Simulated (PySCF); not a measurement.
Trends in electronic spectra. Method used: TDDFT CAM-B3LYP/def2-SVPD, vertical, gas phase, core orbitals frozen in the response in PySCF 2.14.0, density-fitted response routines. Geometries: PBE0-D3(BJ)/def2-SVP; one conformer of each isolated species. Triplets are in the Tamm–Dancoff approximation. Atoms past krypton carry core potentials; spin–orbit coupling is left out.

Question: Rank by computed HOMO–LUMO gap, lowest first.
A. `[BH3-][NH2+][BH2-][NH2+][BH2-][NH3+]`
B. `[H][In]([H])([H])<-[N]#CC`
C. `CCCCOCCCC`
D. `CC#Cc1ccc(C)cc1`
E. `CCB[AsH2]`
F. `[O-][n+]1ccccc1`
G. `OC1=CC=CN=C1`
H. `CCC(CC)CC`

Answer: F (7.31 eV), D (7.77 eV), E (8.10 eV), G (8.39 eV), B (8.81 eV), A (9.85 eV), C (10.22 eV), H (11.30 eV).

```
                              SMILES  gap (eV)  first f ≥ 0.01 (nm)  HOMO (eV)  α (au)  S1 (eV)                               S1 mainly
                     [O-][n+]1ccccc1      7.31                  278      -7.66    72.2     4.45                             H-1→L (97%)
                     CC#Cc1ccc(C)cc1      7.77                  240      -7.47   125.3     5.04                             H→L+1 (63%)
                           CCB[AsH2]      8.10                  266      -8.40    74.6     4.66                               H→L (87%)
                           Oc1cccnc1      8.39                  240      -8.21    67.3     5.05                             H-1→L (97%)
           [H][In]([H])([H])<-[N]#CC      8.81                  181      -8.46    74.8     6.16  H→L+3 (65%) in one of a degenerate set
[BH3-][NH2+][BH2-][NH2+][BH2-][NH3+]      9.85                  174      -9.16    80.0     7.14                               H→L (54%)
                           CCCCOCCCC     10.22                  172      -8.77   105.5     7.21                               H→L (69%)
                           CCC(CC)CC     11.30                  142      -9.90    86.7     8.52                               H→L (87%)
```

H and L stand for HOMO and LUMO.

- `[O-][n+]1ccccc1`: Löwdin shares by element: HOMO oxygen 44%, carbon 22% or more, nitrogen 13% (atoms not listed hold the other 20%); LUMO carbon 28% or more, nitrogen 22%, oxygen 16% (atoms not listed hold the other 33%).
- `CC#Cc1ccc(C)cc1`: Löwdin shares by element: HOMO carbon 62% or more (atoms not listed hold the other 38%); LUMO carbon 53% or more (atoms not listed hold the other 47%).
- `CCB[AsH2]`: Löwdin shares by element: HOMO arsenic 61%, boron 18%, hydrogen 12% or more; LUMO boron 46%, arsenic 18%, carbon 12% or more, hydrogen 8% or more (atoms not listed hold the other 16%).
- `Oc1cccnc1`: Löwdin shares by element: HOMO carbon 53% or more, oxygen 19% (atoms not listed hold the other 28%); LUMO carbon 53% or more, nitrogen 22% (atoms not listed hold the other 25%).
- `[H][In]([H])([H])<-[N]#CC`: Löwdin shares by element: HOMO (one of a set within 0.03 eV) hydrogen 56% or more, indium 42%; LUMO carbon 53%, indium 17%, hydrogen 9% or more (atoms not listed hold the other 22%).
- `[BH3-][NH2+][BH2-][NH2+][BH2-][NH3+]`: Löwdin shares by element: HOMO boron 36% or more, hydrogen 35% or more, nitrogen 7% or more (atoms not listed hold the other 22%); LUMO boron 53%, hydrogen 10% or more (atoms not listed hold the other 38%).
- `CCCCOCCCC`: Löwdin shares by element: HOMO oxygen 55%, carbon 20% or more, hydrogen 5% or more (atoms not listed hold the other 21%); LUMO carbon 29% or more (atoms not listed hold the other 71%).
- `CCC(CC)CC`: Löwdin shares by element: HOMO carbon 54% or more (atoms not listed hold the other 46%); LUMO carbon 36% or more (atoms not listed hold the other 64%).

Run times: 8 timed runs behind this (TDDFT CAM-B3LYP/def2-SVPD; inputs of 10 to 27 atoms) needed 48 s to 8.9 min of wall time each (median 3.2 min), on one thread of Arm Neoverse V1 (where recorded). Some hosts were shared, so the times are rough.
